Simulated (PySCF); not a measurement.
PySCF input file for CH6GaNO, SMILES [CH3][Ga]([NH2])[OH], ωB97X/def2-TZVP. Geometry optimised at B3LYP-D3(BJ)/def2-SVP. Other conformers were not sampled.

```python
import numpy as np
from pyscf import gto, scf, dft, lo
from pyscf.data import radii
from pyscf.prop.polarizability import rks as pol

mol = gto.M(
    atom='''
    Ga    0.00067483   -0.00263535    0.00000000
    C    -0.33549273    1.93742165   -0.00000000
    H     0.11119608    2.40643833    0.89054824
    H     0.11119609    2.40643833   -0.89054825
    H    -1.41567486    2.14620021   -0.00000000
    O     1.64153751   -0.74826862   -0.00000000
    H     2.37141889   -0.11806496   -0.00000000
    N    -1.28204128   -1.28668712   -0.00000000
    H    -1.06405080   -2.27704636    0.00000000
    H    -2.28005985   -1.11384075    0.00000000
    ''',
    basis='def2-TZVP',
    charge=0,
    spin=0,
    symmetry=True,
    max_memory=1600,
    verbose=4,
)
mf = dft.RKS(mol, xc='wb97x').density_fit(auxbasis='def2-universal-jkfit')
mf.grids.level = 3
mf.conv_tol = 1e-10
mf.max_cycle = 100
mf.kernel()
mf.analyze()

# [left out here: the lines that compute and print the populations, bond orders and multipoles]
```

Log of the run:

```
PySCF version 2.14.0

[INPUT] verbose = 4
[INPUT] num. atoms = 10
[INPUT] num. electrons = 58
[INPUT] charge = 0
[INPUT] spin (= nelec alpha-beta = 2S) = 0
[INPUT] symmetry True subgroup None
[INPUT] Mole.unit = angstrom
[INPUT] Symbol           X                Y                Z      unit          X                Y                Z       unit  Magmom
[INPUT]  1 Ga     0.000674830000  -0.002635350000   0.000000000000 AA    0.001275243881  -0.004980089742   0.000000000000 Bohr   0.0
[INPUT]  2 C     -0.335492730000   1.937421650000   0.000000000000 AA   -0.633989376483   3.661196306303   0.000000000000 Bohr   0.0
[INPUT]  3 H      0.111196080000   2.406438330000   0.890548240000 AA    0.210130137325   4.547509379356   1.682892274313 Bohr   0.0
[INPUT]  4 H      0.111196090000   2.406438330000  -0.890548250000 AA    0.210130156222   4.547509379356  -1.682892293211 Bohr   0.0
[INPUT]  5 H     -1.415674860000   2.146200210000   0.000000000000 AA   -2.675237766832   4.055730605384   0.000000000000 Bohr   0.0
[INPUT]  6 O      1.641537510000  -0.748268620000   0.000000000000 AA    3.102056317100  -1.414022759406   0.000000000000 Bohr   0.0
[INPUT]  7 H      2.371418890000  -0.118064960000   0.000000000000 AA    4.481332228720  -0.223110439308   0.000000000000 Bohr   0.0
[INPUT]  8 N     -1.282041280000  -1.286687120000   0.000000000000 AA   -2.422706899587  -2.431486264805   0.000000000000 Bohr   0.0
[INPUT]  9 H     -1.064050800000  -2.277046360000   0.000000000000 AA   -2.010764594624  -4.302993993338   0.000000000000 Bohr   0.0
[INPUT] 10 H     -2.280059850000  -1.113840750000   0.000000000000 AA   -4.308688664117  -2.104853963880   0.000000000000 Bohr   0.0

nuclear repulsion = 284.485388057052
point group symmetry = Cs
symmetry origin: [ 6.51629677e-10  1.62907419e-09 -3.25814854e-10]
symmetry axis x: [ 1.00000000e+00 -1.04500014e-09 -2.17132631e-10]
symmetry axis y: [-1.04500014e-09 -1.00000000e+00  4.03551924e-10]
[...]
MO #117 (A' #80), energy= 2.54779087542596 occ= 0
MO #118 (A" #38), energy= 2.55727907795198 occ= 0
MO #119 (A' #81), energy= 2.5732924957373 occ= 0
MO #120 (A' #82), energy= 2.63896848666447 occ= 0
MO #121 (A' #83), energy= 2.65149508340315 occ= 0
MO #122 (A" #39), energy= 2.67078507799676 occ= 0
MO #123 (A' #84), energy= 2.7153958033302 occ= 0
MO #124 (A' #85), energy= 2.75784745491198 occ= 0
MO #125 (A' #86), energy= 2.77783122664781 occ= 0
MO #126 (A" #40), energy= 2.87568047697736 occ= 0
MO #127 (A' #87), energy= 2.87663420139197 occ= 0
MO #128 (A' #88), energy= 2.94343343548131 occ= 0
MO #129 (A' #89), energy= 2.96593341003413 occ= 0
MO #130 (A' #90), energy= 3.05978921033198 occ= 0
MO #131 (A" #41), energy= 3.18992078879552 occ= 0
MO #132 (A' #91), energy= 3.25089349278014 occ= 0
MO #133 (A' #92), energy= 3.32604356571824 occ= 0
MO #134 (A" #42), energy= 3.35567308776921 occ= 0
MO #135 (A' #93), energy= 3.38796689799812 occ= 0
MO #136 (A' #94), energy= 3.4241648035069 occ= 0
MO #137 (A" #43), energy= 3.42566105427231 occ= 0
MO #138 (A" #44), energy= 3.45258463724168 occ= 0
MO #139 (A' #95), energy= 3.45737428328967 occ= 0
MO #140 (A' #96), energy= 3.53041654262523 occ= 0
MO #141 (A" #45), energy= 3.67559535605386 occ= 0
MO #142 (A' #97), energy= 3.69016670325578 occ= 0
MO #143 (A' #98), energy= 3.71590755791306 occ= 0
MO #144 (A' #99), energy= 3.93357886379495 occ= 0
MO #145 (A" #46), energy= 4.13829975593311 occ= 0
MO #146 (A' #100), energy= 4.30944024324931 occ= 0
MO #147 (A' #101), energy= 4.31886861988422 occ= 0
MO #148 (A" #47), energy= 4.32027555051598 occ= 0
MO #149 (A' #102), energy= 4.34261961478393 occ= 0
MO #150 (A" #48), energy= 4.39194140778936 occ= 0
MO #151 (A" #49), energy= 4.40865479021244 occ= 0
MO #152 (A' #103), energy= 4.4476617580321 occ= 0
MO #153 (A' #104), energy= 4.51583948158136 occ= 0
MO #154 (A' #105), energy= 4.64075297204593 occ= 0
MO #155 (A" #50), energy= 4.74006399457821 occ= 0
MO #156 (A' #106), energy= 4.90935987082284 occ= 0
MO #157 (A" #51), energy= 4.92157254044127 occ= 0
MO #158 (A' #107), energy= 5.14564003622056 occ= 0
MO #159 (A' #108), energy= 5.20113153571593 occ= 0
MO #160 (A" #52), energy= 5.27844469493896 occ= 0
MO #161 (A' #109), energy= 5.33003206461586 occ= 0
MO #162 (A" #53), energy= 5.33875137671047 occ= 0
MO #163 (A' #110), energy= 5.38456846210069 occ= 0
MO #164 (A' #111), energy= 5.41036164825408 occ= 0
MO #165 (A" #54), energy= 5.54035558537468 occ= 0
MO #166 (A' #112), energy= 5.64233457857651 occ= 0
MO #167 (A' #113), energy= 5.80697216961039 occ= 0
MO #168 (A' #114), energy= 5.97724147815481 occ= 0
MO #169 (A' #115), energy= 6.36989480415928 occ= 0
MO #170 (A" #55), energy= 6.48837713834439 occ= 0
MO #171 (A" #56), energy= 6.63907664950989 occ= 0
MO #172 (A' #116), energy= 6.7007872865002 occ= 0
MO #173 (A' #117), energy= 6.98532712336419 occ= 0
MO #174 (A' #118), energy= 7.14964638771116 occ= 0
MO #175 (A' #119), energy= 22.2404225103289 occ= 0
MO #176 (A' #120), energy= 31.8482417154972 occ= 0
MO #177 (A' #121), energy= 43.5413495951638 occ= 0
 ** Mulliken pop on meta-lowdin orthogonal AOs  **
 ** Mulliken pop  **
pop of  0 Ga 1s           1.99997
pop of  0 Ga 2s           1.99962
pop of  0 Ga 3s           1.99612
pop of  0 Ga 4s           0.86216
pop of  0 Ga 5s           0.00431
pop of  0 Ga 6s           0.00074
pop of  0 Ga 2px          1.99996
pop of  0 Ga 2py          1.99996
pop of  0 Ga 2pz          1.99996
pop of  0 Ga 3px          1.99982
pop of  0 Ga 3py          1.99983
pop of  0 Ga 3pz          1.99982
pop of  0 Ga 4px          0.40033
pop of  0 Ga 4py          0.54016
pop of  0 Ga 4pz          0.33745
pop of  0 Ga 5px          0.00807
pop of  0 Ga 5py          0.00973
pop of  0 Ga 5pz          0.00100
pop of  0 Ga 6px          0.00014
pop of  0 Ga 6py          0.00009
pop of  0 Ga 6pz          0.00008
pop of  0 Ga 3dxy         1.99711
pop of  0 Ga 3dyz         1.99891
pop of  0 Ga 3dz^2        1.99605
pop of  0 Ga 3dxz         1.99938
pop of  0 Ga 3dx2-y2      1.99770
pop of  0 Ga 4dxy         0.00320
pop of  0 Ga 4dyz         0.00241
pop of  0 Ga 4dz^2        0.00093
pop of  0 Ga 4dxz         0.00678
pop of  0 Ga 4dx2-y2      0.00266
pop of  0 Ga 5dxy         0.00130
pop of  0 Ga 5dyz         0.00168
pop of  0 Ga 5dz^2        0.00049
pop of  0 Ga 5dxz         0.00661
pop of  0 Ga 5dx2-y2      0.00099
pop of  0 Ga 6dxy         0.00056
pop of  0 Ga 6dyz         0.00040
pop of  0 Ga 6dz^2        0.00008
pop of  0 Ga 6dxz         0.00090
pop of  0 Ga 6dx2-y2      0.00046
pop of  0 Ga 4f-3         0.00053
pop of  0 Ga 4f-2         0.00045
pop of  0 Ga 4f-1         0.00022
pop of  0 Ga 4f+0         0.00088
pop of  0 Ga 4f+1         0.00025
pop of  0 Ga 4f+2         0.00030
pop of  0 Ga 4f+3         0.00056
pop of  1 C 1s            1.99991
pop of  1 C 2s            1.06352
pop of  1 C 3s            0.00116
pop of  1 C 4s            0.00224
pop of  1 C 5s            0.00020
pop of  1 C 2px           1.13013
pop of  1 C 2py           1.23929
pop of  1 C 2pz           1.12682
pop of  1 C 3px           0.00124
pop of  1 C 3py           0.00204
pop of  1 C 3pz           0.00120
pop of  1 C 4px           0.00024
pop of  1 C 4py           0.00026
pop of  1 C 4pz           0.00018
pop of  1 C 3dxy          0.00029
pop of  1 C 3dyz          0.00043
pop of  1 C 3dz^2         0.00087
pop of  1 C 3dxz          0.00088
pop of  1 C 3dx2-y2       0.00092
pop of  1 C 4dxy          0.00025
pop of  1 C 4dyz          0.00039
pop of  1 C 4dz^2         0.00010
pop of  1 C 4dxz          0.00006
pop of  1 C 4dx2-y2       0.00018
pop of  1 C 4f-3          0.00026
pop of  1 C 4f-2          0.00002
pop of  1 C 4f-1          0.00046
pop of  1 C 4f+0          0.00001
pop of  1 C 4f+1          0.00067
pop of  1 C 4f+2          0.00001
pop of  1 C 4f+3          0.00030
pop of  2 H 1s            0.86557
pop of  2 H 2s            0.00361
pop of  2 H 3s            0.00202
pop of  2 H 2px           0.00013
pop of  2 H 2py           0.00031
pop of  2 H 2pz           0.00048
pop of  3 H 1s            0.86557
pop of  3 H 2s            0.00361
pop of  3 H 3s            0.00202
pop of  3 H 2px           0.00013
pop of  3 H 2py           0.00031
pop of  3 H 2pz           0.00048
pop of  4 H 1s            0.86620
pop of  4 H 2s            0.00345
pop of  4 H 3s            0.00203
pop of  4 H 2px           0.00070
pop of  4 H 2py           0.00018
pop of  4 H 2pz           0.00002
pop of  5 O 1s            1.99996
pop of  5 O 2s            1.65063
pop of  5 O 3s            0.00242
pop of  5 O 4s            0.00067
pop of  5 O 5s            0.00005
pop of  5 O 2px           1.48077
pop of  5 O 2py           1.70631
pop of  5 O 2pz           1.86857
pop of  5 O 3px           0.00413
pop of  5 O 3py           0.00440
pop of  5 O 3pz           0.00649
pop of  5 O 4px           0.00030
pop of  5 O 4py           0.00041
pop of  5 O 4pz           0.00014
pop of  5 O 3dxy          0.00379
pop of  5 O 3dyz          0.00177
pop of  5 O 3dz^2         0.00217
pop of  5 O 3dxz          0.00007
pop of  5 O 3dx2-y2       0.00128
pop of  5 O 4dxy          0.00018
pop of  5 O 4dyz          0.00013
pop of  5 O 4dz^2         0.00025
pop of  5 O 4dxz          0.00002
pop of  5 O 4dx2-y2       0.00013
pop of  5 O 4f-3          0.00026
pop of  5 O 4f-2          0.00001
pop of  5 O 4f-1          0.00013
pop of  5 O 4f+0          0.00010
pop of  5 O 4f+1          0.00016
pop of  5 O 4f+2          0.00002
pop of  5 O 4f+3          0.00012
pop of  6 H 1s            0.65429
pop of  6 H 2s            0.00635
pop of  6 H 3s            0.00541
pop of  6 H 2px           0.00090
pop of  6 H 2py           0.00140
pop of  6 H 2pz           0.00190
pop of  7 N 1s            1.99993
pop of  7 N 2s            1.30819
pop of  7 N 3s            0.00099
pop of  7 N 4s            0.00139
pop of  7 N 5s            0.00010
pop of  7 N 2px           1.28201
pop of  7 N 2py           1.29328
pop of  7 N 2pz           1.76078
pop of  7 N 3px           0.00107
pop of  7 N 3py           0.00114
pop of  7 N 3pz           0.02611
pop of  7 N 4px           0.00058
pop of  7 N 4py           0.00044
pop of  7 N 4pz           0.00083
pop of  7 N 3dxy          0.00051
pop of  7 N 3dyz          0.00007
pop of  7 N 3dz^2         0.00238
pop of  7 N 3dxz          0.00007
pop of  7 N 3dx2-y2       0.00136
pop of  7 N 4dxy          0.00008
pop of  7 N 4dyz          0.00002
pop of  7 N 4dz^2         0.00020
pop of  7 N 4dxz          0.00001
pop of  7 N 4dx2-y2       0.00013
pop of  7 N 4f-3          0.00034
pop of  7 N 4f-2          0.00000
pop of  7 N 4f-1          0.00032
pop of  7 N 4f+0          0.00030
pop of  7 N 4f+1          0.00033
pop of  7 N 4f+2          0.00000
pop of  7 N 4f+3          0.00040
pop of  8 H 1s            0.75518
pop of  8 H 2s            0.00516
pop of  8 H 3s            0.00372
pop of  8 H 2px           0.00020
pop of  8 H 2py           0.00067
pop of  8 H 2pz           0.00158
pop of  9 H 1s            0.76067
pop of  9 H 2s            0.00475
pop of  9 H 3s            0.00362
pop of  9 H 2px           0.00069
pop of  9 H 2py           0.00020
pop of  9 H 2pz           0.00168
 [note: PySCF takes these on meta-Lowdin orbitals]
 ** Mulliken atomic charges  **
charge of    0Ga =      0.81887
charge of    1C =     -0.57450
charge of    2H =      0.12787
charge of    3H =      0.12787
charge of    4H =      0.12742
charge of    5O =     -0.73580
charge of    6H =      0.32975
charge of    7N =     -0.68335
charge of    8H =      0.23349
charge of    9H =      0.22839
Dipole moment(X, Y, Z, Debye): -0.88348,  1.65734, -0.00000
Mulliken charges [ 0.5772 -0.5429  0.1385  0.1385  0.1342 -0.5836  0.3074 -0.648   0.2465
  0.2322] spin [0. 0. 0. 0. 0. 0. 0. 0. 0. 0.]
lowdin charges [ 0.1603 -0.4945  0.1316  0.1316  0.1302 -0.2248  0.1622 -0.3058  0.1578
  0.1514] spin [0. 0. 0. 0. 0. 0. 0. 0. 0. 0.]
meta_lowdin charges [ 0.8189 -0.5745  0.1279  0.1279  0.1274 -0.7358  0.3297 -0.6834  0.2335
  0.2284] spin [0. 0. 0. 0. 0. 0. 0. 0. 0. 0.]
IAO charges [ 1.002  -0.7404  0.1561  0.1561  0.1558 -0.7809  0.3472 -0.8242  0.2667
  0.2616] spin [0. 0. 0. 0. 0. 0. 0. 0. 0. 0.]
bond order Ga1-C2: Mayer 0.984, Wiberg (Lowdin) 1.150
bond order C2-H3: Mayer 0.953, Wiberg (Lowdin) 0.907
bond order C2-H4: Mayer 0.953, Wiberg (Lowdin) 0.907
bond order C2-H5: Mayer 0.957, Wiberg (Lowdin) 0.909
bond order Ga1-O6: Mayer 1.096, Wiberg (Lowdin) 1.496
bond order O6-H7: Mayer 0.896, Wiberg (Lowdin) 1.054
bond order Ga1-N8: Mayer 1.169, Wiberg (Lowdin) 1.492
bond order N8-H9: Mayer 0.922, Wiberg (Lowdin) 0.966
bond order N8-H10: Mayer 0.925, Wiberg (Lowdin) 0.973
dipole / D [-0.8835  1.6573 -0.    ] traceless quadrupole (Buckingham) / D A [[ 3.3494  6.5348 -0.    ]
 [ 6.5348 -1.7408 -0.    ]
 [-0.     -0.     -1.6086]]
ESP charges [ 1.1059 -0.8882  0.1889  0.1889  0.2237 -0.7815  0.3659 -1.2865  0.4607
  0.4222]
Isotropic polarizability 49.4993829578
Polarizability anisotropy 15.3330443552
 [note: in bohr^3; this anisotropy is taken from the diagonal elements only and leaves out the xy element, 1.41 bohr^3]
```

The calculation finished and met its thresholds.

Cost: around 50 core-seconds (rough).
